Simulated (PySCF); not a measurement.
Species: C5H4OS.
Cartesian coordinates in Å at the PBE0-D3(BJ)/def2-SVP level; atoms count from 1:
```xyz
11
C5H4OS angstrom
O     -2.6741    0.5039    0.5998
C     -1.8444   -0.2949    0.2419
C     -0.4138    0.0044    0.0721
C      0.5757   -0.9399   -0.3404
C      1.8245   -0.3883   -0.4107
S      1.7994    1.2777    0.0239
C      0.1205    1.2548    0.3039
H     -2.1266   -1.3536    0.0085
H      0.3608   -1.9844   -0.5730
H      2.7612   -0.8670   -0.6931
H     -0.4249    2.1412    0.6258
```

Computed, not measured: PySCF, PBE0-D3(BJ)/def2-SVP geometry optimisation, gas phase.

Masses are those of the commonest isotopes; rigid-rotor values at the optimised geometry. The values belong to one conformer with, in the numbering `[O:1]=[CH:2][c:3]1[cH:4][cH:5][s:6][cH:7]1`, O1–C2–C3–C4 179°.

Question: Give the principal moments of inertia and the rotational constants in MHz.

Answer: Ia = 83.97, Ib = 325.79, Ic = 409.76 u·Å²; 505379 MHz·u·Å²/I gives A = 6018, B = 1551, C = 1233 MHz.

Question: Classify the top.

Answer: An asymmetric top. Ray's parameter κ = (2B − A − C)/(A − C) = -0.867; −1 is the prolate and +1 the oblate limit.

Question: Is it planar, by Δ = Ic − Ia − Ib?

Answer: Planar: Δ = Ic − Ia − Ib = 0.00 u·Å². For a rigid frame Δ = −2 Σ m c², so it vanishes when all atoms lie in the ab plane; here none is more than 0.01 Å from it.

Question: List the rotational levels J(Ka,Kc) to J = 5 (K).

Answer: Above 0(0,0), as E/k:
J = 1: 1(0,1) 0.134, 1(1,1) 0.348, 1(1,0) 0.363
J = 2: 2(0,2) 0.400, 2(1,2) 0.600, 2(1,1) 0.646, 2(2,1) 1.289, 2(2,0) 1.290
J = 3: 3(0,3) 0.798, 3(1,3) 0.978, 3(1,2) 1.069, 3(2,2) 1.690, 3(2,1) 1.694, 3(3,1) 2.800, 3(3,0) 2.800
J = 4: 4(0,4) 1.325, 4(1,4) 1.480, 4(1,3) 1.633, 4(2,3) 2.224, 4(2,2) 2.235, 4(3,2) 3.337, 4(3,1) 3.337, 4(4,1) 4.889, 4(4,0) 4.889
J = 5: 5(0,5) 1.978, 5(1,5) 2.107, 5(1,4) 2.335, 5(2,4) 2.890, 5(2,3) 2.917, 5(3,3) 4.007, 5(3,2) 4.008, 5(4,2) 5.559, 5(4,1) 5.559, 5(5,1) 7.556, 5(5,0) 7.556
The levels of one J sum to (2J + 1)J(J + 1)(A + B + C)/3.

Question: Which lines would a microwave search look for?

Answer: The dipole components are |μa| = 2.54 D, |μb| = 1.65 D, |μc| = 0.00 D; the mirror of this Cs structure is the ab plane, so μc vanishes by symmetry (the 0.01 D computed is a residue) and there are no c-type lines. The squared components, which scale the intensities, stand as 1.00 : 0.42 (a : b). Some lines, for components of 0.1 D or more:

```tsv
type	branch	J(Ka,Kc)	MHz	lower level (cm⁻¹)
a	Q	3(1,2) ← 3(1,3)	1907	0.679
a	R	1(0,1) ← 0(0,0)	2785	0.000
b	R	3(0,3) ← 2(1,2)	4123	0.417
a	R	2(0,2) ← 1(0,1)	5553	0.093
b	R	1(1,1) ← 0(0,0)	7252	0.000
a	R	3(2,2) ← 2(2,1)	8354	0.896
b	R	3(1,3) ← 2(0,2)	12033	0.278
b	Q	2(2,0) ← 2(1,1)	13418	0.449
b	Q	3(2,2) ← 3(1,3)	14842	0.679
b	R	2(2,1) ← 1(1,0)	19288	0.252
b	R	3(2,2) ← 2(1,1)	21755	0.449
b	Q	3(3,1) ← 3(2,2)	23140	1.175
b	R	3(3,1) ← 2(2,0)	31478	0.896
b	R	3(3,0) ← 2(2,1)	31494	0.896
```

Question: Estimate the classical rotational partition function at 100 K, 298.15 K and 500 K.

Answer: Point group Cs, symmetry number σ = 1; q = (√π/σ)·√((kT/h)³/(ABC)), k/h = 20836.6 MHz/K: 49700 at 100 K, 256000 at 298.15 K, 555000 at 500 K.

Stationary, but not proved a minimum. Zero-point vibration and centrifugal distortion are left out.

Run time: the PBE0-D3(BJ)/def2-SVP geometry optimisation behind this (11 atoms in its input) took 44 s on one thread (processor not recorded).
